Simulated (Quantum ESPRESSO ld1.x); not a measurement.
Question: These are the eigenvalues of the occupied orbitals of an atom or ion with whole-number occupations (eV). Method: Dirac Kohn-Sham, PBEsol, spin-unpolarised, spherical densities, point nucleus; computed with ld1.x of Quantum ESPRESSO 7.5.

1s1/2: -142612
2s1/2: -27587.3
2p1/2: -26657.8
2p3/2: -20804.7
3s1/2: -7209.01
3p1/2: -6789.68
3p3/2: -5411.54
3d3/2: -4776.37
3d5/2: -4512.09
4s1/2: -1987.21
4p1/2: -1794.47
4p3/2: -1420.09
4d3/2: -1122.73
4d5/2: -1056.40
4f5/2: -664.557
4f7/2: -646.121
5s1/2: -524.777
5p1/2: -445.391
5p3/2: -347.507
5d3/2: -232.568
5d5/2: -217.888
6s1/2: -139.463
6p1/2: -113.712
6p3/2: -94.4735
5f5/2: -89.4303
5f7/2: -86.9840

Which element is it, and in what charge state? The configuration may be excited. Open shells, if any, are shared by 2j + 1.

Answer: Z = 100, fermium, charge +6: Fm6+ in [Rn] 5f8. The list shows which subshells hold electrons but not how many an open one holds; the 1s level, -5240.9 hartree, gives Z - s = 102.4 by -(Z - s)^2/2, which with screening and relativity narrows Z to a few neighbours, and the depths of the outer levels then fix element, charge and occupations together.

Time and hardware: the calculation behind this took 0.84 s on one thread (processor not recorded).
